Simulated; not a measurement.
In IV, configuration [Kr] 4d10. Calculated with a radial shooting solver on a logarithmic mesh with Libxc functionals: scalar-relativistic Kohn-Sham, SCAN, spin-unpolarised, spherical densities, finite nucleus; meta-GGA in the generalised Kohn-Sham scheme; Fermi nuclear charge, rms radius 4.6156 fm.

Normalised radial functions P(r) = r R(r), r in bohr:

```
   r/bohr * 3s, o 3p, + 4d (the largest magnitude, 1.88, reaches the edge; | marks zero, & curves that meet)
 0.002562                             &   *
 0.003309                             &    *
 0.004309                             &     *
  0.00561                             +o     *
 0.007306                             +o      *
 0.009437                             + o      *
  0.01229                             + o      *
    0.016                             +   o    *
  0.02083                             +    o  *
  0.02713                             +     * o
  0.03505                             +*        o
  0.04563                         *   |+           o
  0.05942                  *          | +            o
  0.07737              *              |  +           o
  0.09995              *              |   +      o
   0.1301                     *       |  o  +
   0.1695                    o        |    * +
   0.2207         o                   |      +           *
    0.285  o                          |     +                    *
   0.3712    o                        | +                       *
   0.4833            o            +   |                *
   0.6293                   + o       |       *
   0.8129               +          o  |  *
    1.059               +            o*
    1.378                  +          &
    1.795                      +      &
    2.318                         +   &
    3.019                            +&
    3.931                             &
```

3s: eigenvalue -829.21 eV, 2 radial nodes at r = 0.0375, 0.155 bohr, <r> = 0.348 bohr, 90 % of the charge inside 0.511 bohr. 3p: eigenvalue -686.53 eV, 1 radial node at r = 0.139 bohr, <r> = 0.347 bohr, 90 % of the charge inside 0.521 bohr. 4d: eigenvalue -48.287 eV, 1 radial node at r = 0.402 bohr, <r> = 1.15 bohr, 90 % of the charge inside 1.78 bohr.

The calculation behind this needed 0.13 s on one thread (processor not recorded).
